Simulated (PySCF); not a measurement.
Species: C3H8SSi.
SMILES with atom numbers: `[CH2:1]=[C:2]([CH3:3])[S:4][SiH3:5]` (hydrogens: H6, H7 on C1; H8, H9, H10 on C3; H11, H12, H13 on Si5)

The geometry is computed with GFN2-xTB (gas phase).

What internal coordinates does the optimisation give?

```csv
bond,length (Å),order
C1=C2,1.324,double
C2–C3,1.495,single
C2–S4,1.777,single
S4–Si5,2.147,single
C1–H6,1.077,single
C1–H7,1.076,single
"C3–H8, C3–H9, C3–H10",1.088,single
"Si5–H11, Si5–H12, Si5–H13",1.456,single
```

Bonds in one row agree within 0.01 Å and their mean is given. Orders are formal, as drawn. A selection of angles:
```csv
angle,degrees
C2–C1–H6,120.4
C2–C1–H7,123.3
H6–C1–H7,116.3
C1–C2–C3,123.8
C1–C2–S4,124.2
C3–C2–S4,112.0
C2–C3–H8,109.8
C2–C3–H10,110.7
H8–C3–H9,107.6
H8–C3–H10,109.2
C2–S4–Si5,106.6
S4–Si5–H11,109.6
S4–Si5–H12,101.6
S4–Si5–H13,108.2
H11–Si5–H12,112.2
H12–Si5–H13,113.1
```

Dihedral angles: C1–C2–S4–Si5 10° (synperiplanar). The mirror-image conformer, all signs reversed, is as good.

S4 (sulfur bonded to C and Si) is bent (angle 106.6°). Of the pairs four or more bonds apart, Si5···H7 is among the closest relative to their van der Waals radii: 2.75 Å, 83 % of the sum of Bondi's values. Si5 (SiH3 silicon) is distorted tetrahedral (angles from 101.6° to 113.1°). The C–C distances run from 1.324 Å (C1=C2, drawn double) to 1.495 Å (C2–C3, drawn single), a spread of 0.171 Å.

Point group: C1 (no symmetry element, even within 0.4 Å). No frequency check. One conformer, not necessarily the lowest.

Run time: the PBE0/pcSseg-1 NMR shielding run behind this (13 atoms in its input) took 18 s (wall time) on one thread of Intel Xeon Platinum 8259CL, with a peak memory of 0.69 GiB. The host was shared with other jobs, which can slow a run.
